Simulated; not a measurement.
Reaction (redistribution): `FB(F)S` + `C[O][AlH][Cl]` → `FBS` + `C[O][Al]([F])[Cl]`

Calculated with an electronic-structure code (gas phase, PBE0-D4/def2-TZVP geometries, no zero-point term in ΔE). CBS: MP2 limit from def2 TZ/QZ plus the TZ coupled-cluster correction, frozen cores. This one scheme is used for every species. One conformer a species, not always the lowest.

`FB(F)S`:

Cartesian coordinates in Å:
```
F 1.513 -0.347 0.906
B 0.332 -0.271 0.326
F -0.542 -1.230 0.560
S -0.028 1.128 -0.750
H -1.273 0.720 -1.042
```

`C[O][AlH][Cl]`:

Cartesian coordinates in Å:
```
C 1.054 -0.328 -0.672
O -0.137 -0.666 -0.018
Al -1.338 0.149 0.813
Cl -1.187 2.229 1.034
H 0.997 -0.624 -1.724
H 1.263 0.747 -0.627
H 1.893 -0.861 -0.214
H -2.545 -0.645 1.409
```

`FBS`:

Z-matrix (Å, degrees):
```
B
F 1 1.322
S 1 1.794 2 117.9
H 1 1.194 2 119.5 3 -180.0
H 3 1.342 1 94.9 2 180.0
```

`C[O][Al]([F])[Cl]`:

Cartesian coordinates in Å:
```
C -0.610 -0.910 -0.709
O -0.309 0.427 -0.416
Al 0.623 1.229 0.704
F 0.681 2.862 0.668
Cl 1.717 0.215 2.149
H -0.308 -1.140 -1.735
H -1.689 -1.073 -0.626
H -0.103 -1.610 -0.035
```

```csv
species,CCSD(T)/CBS(def2) energy (Eh)
`FB(F)S`,-622.90532
`C[O][AlH][Cl]`,-817.53357
`FBS`,-523.64132
`C[O][Al]([F])[Cl]`,-916.81237
```

Work out ΔE.

ΔE = (-523.64132) + (-916.81237) − (-622.90532) − (-817.53357) = -0.01480 Eh = -9.3 kcal/mol.

Largest T1 diagnostic among the species: 0.014.

In def2-TZVPP, CCSD(T) changes the Hartree–Fock value by −1.1 kcal/mol (the triples alone add +0.1 kcal/mol) and MP2 changes it by −2.2 kcal/mol. Leaving LDA and LC-ωPBE aside and taking each functional with its dispersion term where it has one, the values, not all of them listed here, spread over 4.2 kcal/mol, from B2PLYP to B97M-V. LDA lies +2.6 kcal/mol from PBE without D4.

Wall-clock times of runs on species here (5 to 8 atoms): LC-wPBE/def2-TZVPP single point, 1.3 s; B97M-V/def2-TZVPP single point (4 runs), 1.7 to 14 s each; PBE0-D4/def2-TZVP relaxation (4 runs), 3.8 to 35 s each; PBE0-D4/def2-TZVP vibrational analysis (4 runs), 15 s to 2.8 min each. They ran on 2 threads of AMD EPYC 7R13 (where recorded). Some hosts were shared, so the times are rough. The program was a development build.
